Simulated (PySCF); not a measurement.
## Structure elucidation problem

An unknown has the formula C7H14P2. Its calculated NMR data are:

¹H NMR (500 MHz, computed): δ 7.92 (m, 1H), 6.21 (m, 1H), 5.75 (m, 1H), 1.67 (m, 2H), 1.50 (m, 6H), 1.23 (t, 3H).

¹³C{¹H} NMR (computed): δ 153.8 (CH), 132.0 (CH2), 59.4 (C), 42.3 (CH2), 28.8 (CH3, 2C), 13.7 (CH3).

PySCF 2.14 calculation with geometry from GFN2-xTB and σ from GIAO-PBE0/pcSseg-1; single conformer, rapidly exchanging positions averaged, relativity neglected, no solvent.

Referencing at the same level of theory: ¹H (σ = 31.72 ppm), ¹³C (σ = 186.93 ppm) vs TMS.

Question: Which of these isomers gave the spectra?
A. C=CP1CCP(C)CC1
B. C=CP1(=C)CCPCC1
C. C=C(C)P1CCPCC1
D. C1CP(C2CC2)CCP1
E. C=C/P=P\C(C)(C)CC

Answer: E. 

6 carbon signals for 7 carbons: some carbons are equivalent by symmetry or fast rotation. Carbon types of the structure: 1 × C, 1 × CH, 2 × CH2, 3 × CH3, which accounts for all hydrogens. δC 153.8: alkene CH; an sp2 carbon of a C=C bond. δC 132.0: terminal =CH2 carbon; the olefinic region. δC 42.3: sp3 CH2; a saturated carbon with 2 carbon neighbours and no heteroatom attached. δC 28.8, 13.7: methyl carbon; a saturated carbon with 1 carbon neighbour and no heteroatom attached. δH 6.21, 5.75: hydrogen on a terminal =CH2 carbon; attached to an sp2 carbon and in the plane of the double bond.

The others: C=C(C)P1CCPCC1 would give 5 carbon signals, not 6; C1CP(C2CC2)CCP1 would give 4 carbon signals, not 6; C=CP1CCP(C)CC1 would give 5 carbon signals, not 6; C=CP1(=C)CCPCC1 would give 5 carbon signals, not 6.

Splittings by ³¹P in the carbon and heteronuclear signals aren't shown, as no couplings were computed. Shifts are as computed. Against solution values, carbons near 30 ppm lie about +3 ppm off and those near 130 ppm about +5 ppm. Of 1211 compounds with measured shifts, 218 miss one by over three times the rms of a fit or turn the order of signals round; such compounds aren't used in these exercises. Multiplicities follow the n + 1 count of equivalent neighbours, as no J values were calculated; m marks all less simple cases, F and P coupling included.

Time and hardware: 5 timed runs behind this (PBE0/pcSseg-1 NMR shielding; inputs of 23 atoms) needed 53 s to 2.6 min of wall time each (median 61 s), on one thread of various Arm Neoverse and Intel Xeon processors (where recorded). Some hosts were shared, so the times are rough.
